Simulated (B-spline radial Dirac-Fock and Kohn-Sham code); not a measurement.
## Form factor and incoherent scattering function of Md⁵⁴⁺

System: Md⁵⁴⁺, configuration [Kr] 4d10 4f1.

Input of the calculation (task.json; shells as n, l, electrons):

```json
{"items": [{
  "Z": 101,
  "q": 54,
  "cfg": [[1, 0, 2], [2, 0, 2], [2, 1, 6], [3, 0, 2], [3, 1, 6], [3, 2, 10], [4, 0, 2], [4, 1, 6], [4, 2, 10], [4, 3, 1]],
  "A": 258,
  "rrms": 5.8921,
  "do": ["scatter"],
  "s": [0.0, 0.1, 0.12, 0.14, 0.17, 0.21, 0.25, 0.31, 0.38, 0.46, 0.56, 0.68, 0.83, 1.01, 1.23, 1.5, 1.82, 2.22, 2.7, 3.29, 4.0, 4.87, 5.93],
  "pz": [0, 0.1, 0.2, 0.3, 0.4, 0.5, 0.6, 0.8, 1.0, 1.2, 1.4, 1.6, 1.8, 2.0, 2.5, 3.0, 4.0, 5.0, 7.0, 10.0, 15.0, 20.0, 30.0, 40.0, 60.0, 100.0],
  "hv_scatter": [1000, 5000, 8047.8, 10000, 17479.3, 100000, 200000, 500000]
}]}
```

Run with: `python xray_run.py task.json out`

The computed values come from a radial B-spline solver: Dirac-Fock densities. f₀ is the Fourier transform of the spherical electron density, S the Waller-Hartree incoherent function, and s = sin θ/λ.

```
s (Å⁻¹)      f₀       S
      0  47.000   0.000
    0.1  46.853   0.118
   0.12  46.789   0.170
   0.14  46.713   0.231
   0.17  46.577   0.340
   0.21  46.357   0.515
   0.25  46.093   0.725
   0.31  45.617   1.100
   0.38  44.946   1.623
   0.46  44.037   2.320
   0.56  42.713   3.314
   0.68  40.893   4.639
   0.83  38.360   6.418
   1.01  35.111   8.607
   1.23  31.119  11.214
    1.5  26.607  14.199
   1.82  22.225  17.424
   2.22  18.351  21.043
    2.7  15.450  24.757
   3.29  13.082  28.318
      4  10.659  31.452
   4.87   8.107  34.297
   5.93   6.087  36.930
```

f₀ starts at the number of electrons, 47, and has fallen to half at s ≈ 1.73 Å⁻¹. The sum of ⟨r²⟩ over the electrons is 1.998 bohr².
